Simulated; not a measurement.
Results at the PBE0-D4/def2-TZVP geometry: HOMO energy (B3LYP/def2-TZVPP) -7.41 eV; HOMO–LUMO gap (PBE/def2-TZVPP) 3.78 eV; HOMO energy (ωB97M-V/def2-TZVPP) -9.76 eV.

Each molecule was computed in one conformer, which needn't be the lowest.

(1) Which molecule gave them?
A. `C=[C]([AlH2])[SiH2]O`
B. `C#CC(=O)[SiH3]`
C. `[OH][Al]1[CH2][CH]1[SiH3]`
D. `[CH3][Al]1[CH2]O[SiH2]1`

Results:

(1) A. The others give `[OH][Al]1[CH2][CH]1[SiH3]`: -5.72, 3.20, -8.03; `[CH3][Al]1[CH2]O[SiH2]1`: -6.56, 3.36, -8.73; `C#CC(=O)[SiH3]`: -7.26, 2.62, -9.85.

B3LYP here is the variant with VWN-RPA as its local correlation; programs differ in this.

Wall-clock times of runs on species here: PBE0-D4/def2-TZVP vibrational analysis (2 runs), 2.9 to 3 min each. They ran on 2 to 4 threads of Arm Neoverse V1 (where recorded). Some shared hosts; development build.
